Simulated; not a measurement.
## Calibrating MP2/def2-SVP on Al-containing molecules

The atomisation energy (no zero-point term) in kJ/mol of 6 Al-containing molecules: x at MP2/def2-SVP, y at CCSD(T)/CBS estimate. Shapes, held fixed at every level: PBE0-D4/def2-TZVP. Flexible molecules stand in one conformer, not always the lowest. Programs: an electronic-structure code.

| molecule | x (kJ/mol) | y (kJ/mol) |
| --- | --- | --- |
| CH7AlO (SMILES C[OH+][AlH3-]) | 2986 | 3151 |
| C2H9AlO (SMILES C[O+](C)[AlH3-]) | 4149 | 4349 |
| AlH(CH3)2(OH2) | 4288 | 4506 |
| C2H10AlN (SMILES C[NH+](C)[AlH3-]) | 4449 | 4687 |
| C4H7AlO3 (SMILES [CH3][Al-]1([OH])[O]C=CC=[O+]1) | 6348 | ? |
| C5H9AlO2 (SMILES [CH3][Al-]1([CH3])[O]C=CC=[O+]1) | 6968 | 7156 |

Fit y = c + s·x to the known rows and predict y for C4H7AlO3.


1. Means of the 5 rows: x = 4568.00, y = 4769.8.
2. Σ(Δx)² = 8530846, Σ(Δx·Δy) = 8547854, so the slope is 8547854/8530846 = 1.002.
3. Intercept: 4769.8 − (1.002) × 4568.00 = 192.7. The largest residual of the fit is 36.
4. C4H7AlO3: 192.7 + 1.002 × 6348 = 6553 kJ/mol.

CCSD(T)/CBS estimate gives 6521 kJ/mol, so the prediction is off by +32 kJ/mol, within the largest residual. Uncorrected, MP2/def2-SVP misses it by -173 kJ/mol, and the other rows by 202 on average. The line overshoots: the miss goes from -173 to +32. C5H9AlO2 lies far out in x and weighs most in the slope. Left out in turn, the other rows are missed by 57 kJ/mol on average. The CBS estimate extrapolates MP2 from def2-TZVPP and def2-QZVPP and adds CCSD(T) − MP2 in the triple-zeta set, cores frozen.

Run times: 6 of the runs behind this (CCSD(T)/def2-SVP single point; inputs of 10 to 17 atoms) took 3 to 11 s of wall time each (median 4.8 s), on 2 to 4 threads of AMD EPYC 7R13 or Arm Neoverse V2 (where recorded), plus one NVIDIA H100 GPU for 2 of the runs. Some hosts and some GPUs were shared, so the times are rough. The program was a development build.
